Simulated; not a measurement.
Level of theory: PBE-D3(BJ)/def2-SVP. All species are isolated molecules in the gas phase.

Reference species: Si30H36 rod of 6 cages (neutral, multiplicity 1).

```
Item                                      Value
--------------------------------------  -------
vertical ionisation energy (Delta-SCF)  7.00 eV
HOMO–LUMO gap                           3.26 eV
dipole moment                            0.00 D
```

After one change: the vertical ionisation energy (Delta-SCF) rises by 0.68 eV; the HOMO–LUMO gap rises to 4.09 eV; the dipole moment increases by 0.05 D.

### Question
What was changed between the two runs? The new species is one of these.
A. Si14H20 rod of 2 cages
B. Si10H16 rod of 1 cage
C. Si22H28 rod of 4 cages
D. Si18H24 rod of 3 cages

### Answer
D, Si18H24 rod of 3 cages
